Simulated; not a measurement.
A first, cheap relaxation of `F[C]1=C([SiH3])[CH2][AlH]1`.

```yaml
crystal:
  periodic: [false, false, false]
  atoms:
    - {symbol: F, position_ang: [1.315700, -1.487000, 1.707700]}
    - {symbol: C, position_ang: [0.969400, -0.461100, 0.806800]}
    - {symbol: C, position_ang: [-0.185100, -0.180500, 0.047400]}
    - {symbol: Si, position_ang: [-1.713600, -1.007200, -0.085900]}
    - {symbol: C, position_ang: [0.418700, 1.037500, -0.618000]}
    - {symbol: Al, position_ang: [2.069200, 1.067200, 0.180800]}
    - {symbol: H, position_ang: [-2.600600, -0.281900, -1.036500]}
    - {symbol: H, position_ang: [-1.551800, -2.379200, -0.560800]}
    - {symbol: H, position_ang: [-2.438400, -1.019700, 1.276100]}
    - {symbol: H, position_ang: [0.478700, 0.909700, -1.677300]}
    - {symbol: H, position_ang: [-0.184300, 1.947100, -0.314200]}
    - {symbol: H, position_ang: [3.499000, 1.799800, 0.308000]}
basis:
  gaussian: {orbitals: def2-SVP}
hamiltonian: {xc: pbe, dispersion: d4}
relax: {f_tol: 0.03, max_steps: 200}
```

```sh
$ dft run in.yaml --threads 4 --pin off --events-out ev --progress --plain --max-ram 10444MiB
```

Output, abridged:

```
Functional definition: PBE
mean field -20373.33750829 eV, -748.7063438854 hartree, gradient 4.1e-5 eV, S^2 0.000000; 0 other end points of the search recorded, 0 dependent functions left out
relax step   1: F+E_penalty+E_count = -20373.64052787 eV  Δ(F+E_penalty+E_count) = +0.000e0 eV  max|allowed force component| = 5.749e0 eV/Å  Δτ_max = 0.0000 Å  (29 SCF iters, accepted)
mean field -20374.46267431 eV, -748.7476929742 hartree, gradient 1.1e-5 eV, S^2 0.000000; 0 other end points of the search recorded, 0 dependent functions left out
relax step   2: F+E_penalty+E_count = -20374.76259728 eV  Δ(F+E_penalty+E_count) = -1.122e0 eV  max|allowed force component| = 2.670e0 eV/Å  Δτ_max = 0.1953 Å  (38 SCF iters, accepted)
mean field -20374.74872478 eV, -748.7582051349 hartree, gradient 2.2e-5 eV, S^2 0.000000; 0 other end points of the search recorded, 0 dependent functions left out
relax step   3: F+E_penalty+E_count = -20375.04654718 eV  Δ(F+E_penalty+E_count) = -2.839e-1 eV  max|allowed force component| = 8.754e-1 eV/Å  Δτ_max = 0.1338 Å  (30 SCF iters, accepted)
mean field -20374.76853190 eV, -748.7589330333 hartree, gradient 8.9e-6 eV, S^2 0.000000; 0 other end points of the search recorded, 0 dependent functions left out
relax step   4: F+E_penalty+E_count = -20375.06612425 eV  Δ(F+E_penalty+E_count) = -1.958e-2 eV  max|allowed force component| = 2.852e-1 eV/Å  Δτ_max = 0.0585 Å  (32 SCF iters, accepted)
mean field -20374.77377182 eV, -748.7591255967 hartree, gradient 9.2e-6 eV, S^2 0.000000; 0 other end points of the search recorded, 0 dependent functions left out
relax step   5: F+E_penalty+E_count = -20375.07138118 eV  Δ(F+E_penalty+E_count) = -5.257e-3 eV  max|allowed force component| = 8.640e-2 eV/Å  Δτ_max = 0.0343 Å  (33 SCF iters, accepted)
mean field -20374.77470792 eV, -748.7591599977 hartree, gradient 9.2e-6 eV, S^2 0.000000; 0 other end points of the search recorded, 0 dependent functions left out
relax step   6: F+E_penalty+E_count = -20375.07238310 eV  Δ(F+E_penalty+E_count) = -1.002e-3 eV  max|allowed force component| = 2.919e-2 eV/Å  Δτ_max = 0.0111 Å  (33 SCF iters, accepted)
mean field -20374.77470792 eV, -748.7591599977 hartree, gradient 1.5e-5 eV, S^2 0.000000; 1 other end points of the search recorded, 0 dependent functions left out
Total energy: -20375.07242802 eV, -748.7701010098 hartree
Atom 0 at     1.008110    -1.587968     1.650587 Å, force    -0.001262    -0.017644     0.019961 eV/Å
Atom 1 at     1.054458    -0.500249     0.864232 Å, force    -0.021422     0.015258    -0.029188 eV/Å
Atom 2 at     0.003088    -0.105665     0.075853 Å, force     0.007508     0.012664    -0.020053 eV/Å
Atom 3 at    -1.656974    -1.017266    -0.025061 Å, force     0.009796     0.005174     0.017120 eV/Å
Atom 4 at     0.356097     1.169728    -0.710029 Å, force     0.009685     0.008957     0.025696 eV/Å
Atom 5 at     2.106639     1.016812     0.231039 Å, force    -0.001193    -0.014848     0.005916 eV/Å
Atom 6 at    -2.546999    -0.300170    -1.002267 Å, force    -0.007610    -0.005218    -0.001165 eV/Å
Atom 7 at    -1.468813    -2.436778    -0.488924 Å, force     0.006319    -0.006657    -0.000241 eV/Å
Atom 8 at    -2.336393    -1.048104     1.318467 Å, force     0.002829    -0.001551    -0.000117 eV/Å
Atom 9 at     0.321399     1.026846    -1.810780 Å, force    -0.003810     0.001400    -0.010217 eV/Å
Atom 10 at    -0.309701     2.026184    -0.470605 Å, force    -0.002038     0.001961    -0.008738 eV/Å
Atom 11 at     3.545989     1.701331     0.401589 Å, force     0.001197     0.000503     0.001025 eV/Å
Dipole moment:     0.136955     0.282654    -0.146456 e Å
```

Run time 10 s (4 threads of an Arm Neoverse V2 on a shared host); peak host memory 0.18 GiB.
